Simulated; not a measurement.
Reaction (ligand exchange at a Ga–Br bond): `[NH2][Ga]([OH])[Br]` + `CNC` → `C[N](C)[Ga]([NH2])[OH]` + HBr

Computed with an electronic-structure code on PBE0-D4/def2-TZVP structures; ΔE is electronic, products minus reactants. CBS: MP2 limit from def2 TZ/QZ plus the TZ coupled-cluster correction, frozen cores. DFT in def2-TZVPP. B3LYP here is the variant with VWN-RPA as its local correlation; programs differ in this. For Br, Ga outer-core shells are correlated without core-valence functions, which leaves a few kJ/mol of doubt a bond. Scalar relativity is left out up to krypton. Each species was taken in one conformer, which may not be the lowest.

CCSD(T)/CBS gives +93.2 kJ/mol.

Question: Another level gave +124.8 kJ/mol. Which?
A. HF/def2-TZVPP
B. ωB97X-V/def2-TZVPP
C. SCS-MP2/def2-TZVPP
D. B3LYP/def2-TZVPP

Answer: A. HF/def2-TZVPP 124.8, ωB97X-V 100.2, B3LYP 105.7, SCS-MP2/def2-TZVPP 95.1 kJ/mol.

Largest T1 diagnostic among the species: 0.013.

In def2-TZVPP, CCSD(T) changes the Hartree–Fock value by −32.0 kJ/mol (the triples alone add −3.4 kJ/mol) and MP2 changes it by −31.4 kJ/mol. The D4 term adds −9.0 kJ/mol with B3LYP and −5.3 kJ/mol with PBE0; it sums over pairs of atoms, weighted by their polarisabilities, and B3LYP, whose exchange is more repulsive, gets the larger term.

CCSD(T)/CBS has its own doubt, a few kJ/mol and more with outer-core shells, so smaller differences from it don't rank the levels.

Wall-clock times of runs on species here (2 to 15 atoms): PBE0-D4/def2-TZVPP single point (4 runs), 0.5 to 2.6 s each on 2 to 4 threads, plus one NVIDIA H100 GPU for one of the runs; PBE0-D4/def2-TZVP vibrational analysis (3 runs), 3.5 to 67 s each on 2 to 4 threads. They ran on AMD EPYC 7R13 or Intel Xeon 6975P-C (where recorded). Some hosts and some GPUs were shared, and the program was a development build.
